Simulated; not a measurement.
Relaxation of ZrF4 in an excited triplet state (intended: bonds Zr1–F2, Zr1–F3, Zr1–F4, Zr1–F5; positions of Zr1 and F3 exchanged). Method: B3LYP (VWN5)/def2-TZVP with def2 ECPs, unrestricted.

Input:
```yaml
crystal:
  periodic: [false, false, false]
  atoms:
    - { symbol: Zr, position_ang: [0.9106, -1.1602, 1.1089] }
    - { symbol: F, position_ang: [1.1997, 0.8658, -1.1027] }
    - { symbol: F, position_ang: [0.0, 0.0, 0.0] }
    - { symbol: F, position_ang: [-1.2049, -0.9485, -1.0264] }
    - { symbol: F, position_ang: [-0.9053, 1.2428, 1.0201] }
basis:
  gaussian: { orbitals: def2-TZVP }
hamiltonian:
  xc: b3lyp5
magnetization:
  spin_polarized: true
  initial_magnetization: 2
relax:
  f_tol: 0.004
  max_steps: 150
  escape_saddle: false
```

Output:

```
[...]
the calculation of the forces begins
reference -12150.99738671 eV, -446.5409177196 hartree; 25, 23 occupied and 139, 141 virtual orbitals, 979 factors
relax step  11: F+E_penalty+E_count = -12150.99710491 eV  Δ(F+E_penalty+E_count) = -5.357e-1 eV  max|allowed force component| = 7.459e-1 eV/Å  Δτ_max = 0.1952 Å  (74 SCF iters, accepted)
these checks for a lower state are left out or cut short: starts, cluster_reference, orbital_swaps, neighbouring_geometries, increment
integrals: 0.07 GiB planned
979 factors; their error is unknown
mean field: 0.83 GiB planned
mean field -12151.23631618 eV, -446.5496982159 hartree, gradient 1.2e-5 eV, S^2 2.004338; 0 other end points of the search recorded, 0 dependent functions left out
the calculation of the forces begins
reference -12151.23660406 eV, -446.5497087951 hartree; 25, 23 occupied and 139, 141 virtual orbitals, 979 factors
relax step  12: F+E_penalty+E_count = -12151.23631618 eV  Δ(F+E_penalty+E_count) = -2.392e-1 eV  max|allowed force component| = 6.723e-1 eV/Å  Δτ_max = 0.2000 Å  (84 SCF iters, accepted)
these checks for a lower state are left out or cut short: starts, cluster_reference, orbital_swaps, neighbouring_geometries, increment
integrals: 0.07 GiB planned
979 factors; their error is unknown
mean field: 0.84 GiB planned
mean field -12151.49298851 eV, -446.5591307499 hartree, gradient 2.9e-5 eV, S^2 2.005572; 0 other end points of the search recorded, 0 dependent functions left out
the calculation of the forces begins
reference -12151.49327990 eV, -446.5591414583 hartree; 25, 23 occupied and 139, 141 virtual orbitals, 979 factors
relax step  13: F+E_penalty+E_count = -12151.49298851 eV  Δ(F+E_penalty+E_count) = -2.567e-1 eV  max|allowed force component| = 6.172e-1 eV/Å  Δτ_max = 0.1946 Å  (76 SCF iters, accepted)
these checks for a lower state are left out or cut short: starts, cluster_reference, orbital_swaps, neighbouring_geometries, increment
integrals: 0.07 GiB planned
979 factors; their error is unknown
mean field: 0.84 GiB planned
mean field evaluation 672: about -12151.6546 eV, gradient 7.0e-2 eV
mean field -12151.71202139 eV, -446.5671800599 hartree, gradient 1.6e-5 eV, S^2 2.006307; 0 other end points of the search recorded, 0 dependent functions left out
the calculation of the forces begins
reference -12151.71231350 eV, -446.5671907945 hartree; 25, 23 occupied and 139, 141 virtual orbitals, 979 factors
relax step  14: F+E_penalty+E_count = -12151.71202139 eV  Δ(F+E_penalty+E_count) = -2.190e-1 eV  max|allowed force component| = 9.448e-1 eV/Å  Δτ_max = 0.1955 Å  (55 SCF iters, accepted)
these checks for a lower state are left out or cut short: starts, cluster_reference, orbital_swaps, neighbouring_geometries, increment
integrals: 0.07 GiB planned
979 factors; their error is unknown
mean field: 0.85 GiB planned
mean field -12151.85762726 eV, -446.5725309767 hartree, gradient 2.2e-5 eV, S^2 2.006288; 0 other end points of the search recorded, 0 dependent functions left out
the calculation of the forces begins
reference -12151.85791938 eV, -446.5725417119 hartree; 25, 23 occupied and 139, 141 virtual orbitals, 979 factors
relax step  15: F+E_penalty+E_count = -12151.85762726 eV  Δ(F+E_penalty+E_count) = -1.456e-1 eV  max|allowed force component| = 7.429e-1 eV/Å  Δτ_max = 0.1994 Å  (52 SCF iters, accepted)
these checks for a lower state are left out or cut short: starts, cluster_reference, orbital_swaps, neighbouring_geometries, increment
integrals: 0.07 GiB planned
979 factors; their error is unknown
mean field: 0.84 GiB planned
mean field -12151.91446619 eV, -446.5746197692 hartree, gradient 2.5e-5 eV, S^2 2.006027; 0 other end points of the search recorded, 0 dependent functions left out
the calculation of the forces begins
reference -12151.91475706 eV, -446.5746304584 hartree; 25, 23 occupied and 139, 141 virtual orbitals, 979 factors
relax step  16: F+E_penalty+E_count = -12151.91446619 eV  Δ(F+E_penalty+E_count) = -5.684e-2 eV  max|allowed force component| = 2.168e-1 eV/Å  Δτ_max = 0.1003 Å  (52 SCF iters, accepted)
these checks for a lower state are left out or cut short: starts, cluster_reference, orbital_swaps, neighbouring_geometries, increment
integrals: 0.07 GiB planned
979 factors; their error is unknown
mean field: 0.85 GiB planned
mean field -12151.91682002 eV, -446.5747062705 hartree, gradient 2.0e-5 eV, S^2 2.005960; 0 other end points of the search recorded, 0 dependent functions left out
the calculation of the forces begins
reference -12151.91711079 eV, -446.5747169562 hartree; 25, 23 occupied and 139, 141 virtual orbitals, 979 factors
relax step  17: F+E_penalty+E_count = -12151.91682002 eV  Δ(F+E_penalty+E_count) = -2.354e-3 eV  max|allowed force component| = 1.381e-1 eV/Å  Δτ_max = 0.0215 Å  (46 SCF iters, accepted)
these checks for a lower state are left out or cut short: starts, cluster_reference, orbital_swaps, neighbouring_geometries, increment
integrals: 0.07 GiB planned
979 factors; their error is unknown
mean field: 0.85 GiB planned
mean field evaluation 704: about -12151.9186 eV, gradient 4.5e-4 eV
mean field -12151.91862227 eV, -446.5747725023 hartree, gradient 1.6e-5 eV, S^2 2.005932; 0 other end points of the search recorded, 0 dependent functions left out
the calculation of the forces begins
reference -12151.91891321 eV, -446.5747831939 hartree; 25, 23 occupied and 139, 141 virtual orbitals, 979 factors
relax step  18: F+E_penalty+E_count = -12151.91862227 eV  Δ(F+E_penalty+E_count) = -1.802e-3 eV  max|allowed force component| = 1.333e-2 eV/Å  Δτ_max = 0.0480 Å  (46 SCF iters, accepted)
these checks for a lower state are left out or cut short: starts, cluster_reference, orbital_swaps, neighbouring_geometries, increment
integrals: 0.07 GiB planned
979 factors; their error is unknown
mean field: 0.85 GiB planned
mean field -12151.91886709 eV, -446.5747814991 hartree, gradient 1.6e-5 eV, S^2 2.005917; 0 other end points of the search recorded, 0 dependent functions left out
the calculation of the forces begins
reference -12151.91915807 eV, -446.5747921924 hartree; 25, 23 occupied and 139, 141 virtual orbitals, 979 factors
relax step  19: F+E_penalty+E_count = -12151.91886709 eV  Δ(F+E_penalty+E_count) = -2.448e-4 eV  max|allowed force component| = 2.560e-3 eV/Å  Δτ_max = 0.0227 Å  (45 SCF iters, accepted)
these checks for a lower state are left out or cut short: starts, cluster_reference, orbital_swaps, neighbouring_geometries, increment
integrals: 0.07 GiB planned
979 factors; their error is unknown
mean field: 0.85 GiB planned
mean field -12151.91891862 eV, -446.5747833929 hartree, gradient 1.5e-5 eV, S^2 2.005916; 0 other end points of the search recorded, 0 dependent functions left out
the calculation of the forces begins
reference -12151.91920965 eV, -446.5747940880 hartree; 25, 23 occupied and 139, 141 virtual orbitals, 979 factors
relax step  20: F+E_penalty+E_count = -12151.91891862 eV  Δ(F+E_penalty+E_count) = -5.153e-5 eV  max|allowed force component| = 3.748e-3 eV/Å  Δτ_max = 0.0184 Å  (47 SCF iters, accepted)
these checks for a lower state are left out or cut short: starts, cluster_reference, orbital_swaps, neighbouring_geometries, increment
integrals: 0.07 GiB planned
979 factors; their error is unknown
mean field: 0.84 GiB planned
mean field -12151.91891881 eV, -446.5747833997 hartree, gradient 2.5e-5 eV, S^2 2.005913; 0 other end points of the search recorded, 0 dependent functions left out
the calculation of the forces begins
reference -12151.91920982 eV, -446.5747940942 hartree; 25, 23 occupied and 139, 141 virtual orbitals, 979 factors
relax step  21: F+E_penalty+E_count = -12151.91891881 eV  Δ(F+E_penalty+E_count) = -1.846e-7 eV  max|allowed force component| = 2.156e-3 eV/Å  Δτ_max = 0.0012 Å  (36 SCF iters, accepted)
integrals: 0.07 GiB planned
979 factors; their error is unknown
mean field: 0.84 GiB planned
mean field evaluation 736: about -12151.8610 eV, gradient 1.0e-1 eV
mean field -12151.91891881 eV, -446.5747833997 hartree, gradient 2.6e-5 eV, S^2 2.005913; 3 other end points of the search recorded, 0 dependent functions left out
the calculation of the forces begins
reference -12151.91920982 eV, -446.5747940942 hartree; 25, 23 occupied and 139, 141 virtual orbitals, 979 factors
Total energy: -12151.91920982 eV, -446.5747940942 hartree
Atom 0 at     0.208725    -0.264271    -0.131241 Å, force    -0.002156     0.001687    -0.001786 eV/Å
Atom 1 at     2.052470     0.036149    -0.527487 Å, force    -0.000074    -0.000322     0.000609 eV/Å
Atom 2 at    -1.120910     1.382527    -0.345287 Å, force     0.000878    -0.001231    -0.001385 eV/Å
Atom 3 at    -0.493652    -2.009609    -0.458717 Å, force     0.000580     0.000754     0.000712 eV/Å
Atom 4 at    -0.646534     0.855105     1.462632 Å, force     0.000772    -0.000889     0.001850 eV/Å
Dipole moment:    -0.006287     0.007935     0.004567 e Å
```

Vibrations at the relaxed geometry, end of the output:

```
integrals: 0.07 GiB planned
979 factors; their error is unknown
mean field: 0.85 GiB planned
mean field -12151.91888330 eV, -446.5747820947 hartree, gradient 1.8e-6 eV, S^2 2.005901; 0 other end points of the search recorded, 0 dependent functions left out
the calculation of the forces begins
reference -12151.91917449 eV, -446.5747927957 hartree; 25, 23 occupied and 139, 141 virtual orbitals, 979 factors
Total energy: -12151.91921227 eV, -446.5747941841 hartree
Atom 0 at     0.208726    -0.264271    -0.131241 Å, force    -0.001853     0.001637    -0.002048 eV/Å
Atom 1 at     2.052470     0.036149    -0.527487 Å, force    -0.000269    -0.000363     0.000615 eV/Å
Atom 2 at    -1.120910     1.382527    -0.345287 Å, force     0.000945    -0.001196    -0.001317 eV/Å
Atom 3 at    -0.493652    -2.009609    -0.458717 Å, force     0.000588     0.000768     0.000799 eV/Å
Atom 4 at    -0.646534     0.855105     1.462632 Å, force     0.000589    -0.000846     0.001951 eV/Å
Dipole moment:    -0.006286     0.007934     0.004570 e Å
Vibrations: 42.10 109.51 119.52 153.81 333.79 383.73 511.03 649.52 664.02 cm⁻¹, zero-point energy 0.183933 eV
```

Outcome: the intended bonds are there; a C2v minimum on the triplet surface. Spin–orbit coupling is left out, which matters for heavy atoms. The multiplicity was held at 3; the ground state of d⁰ ZrF4 is the closed-shell tetrahedral singlet, which was not computed here. <S²> = 2.01. Bonds are judged by distance (1.2 times the sum of covalent radii, 1.32 for bridging hydrogen, 1.5 where pieces are held stiffly; atoms across a flat four-ring of two O, N, S or halogen bridges, and doubly bridged s-block atoms, are not joined).
